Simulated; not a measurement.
The numbers below are computed, except where a source is named.
Coulomb parameter of the 5f shell of the neptunium ion Np2+ in the model configuration [Rn] 5f3.5 7p1.5, as a second difference U = [E(n + 0.25) + E(n - 0.25) - 2 E(n)] / (0.25)^2 with all orbitals relaxed. "Bare": the charge of the atom changes with n. "Screened": the 7p shell takes up the change at fixed total charge, which measures U(5f,5f) + U(7p,7p) - 2 U(5f,7p). Level of theory: Dirac Kohn-Sham, PBEsol, spin-unpolarised, spherical densities, point nucleus; open shells are shared between the two j in proportion to 2j + 1 (a radial shooting solver on a logarithmic mesh with Libxc functionals).

| case | configuration | E - E(n) (eV) |
|---|---|---|
| start | [Rn] 5f3.5 7p1.5 | 0.000 |
| bare +0.25 | [Rn] 5f3.75 7p1.5 | -5.442 |
| bare -0.25 | [Rn] 5f3.25 7p1.5 | 6.256 |
| screened +0.25 | [Rn] 5f3.75 7p1.25 | -2.565 |
| screened -0.25 | [Rn] 5f3.25 7p1.75 | 2.869 |

U(bare) = 13.014 eV, U(screened by 7p) = 4.876 eV.

Timing: 5 timed runs behind this took 0.3 s of wall time each, on one thread (processor not recorded).
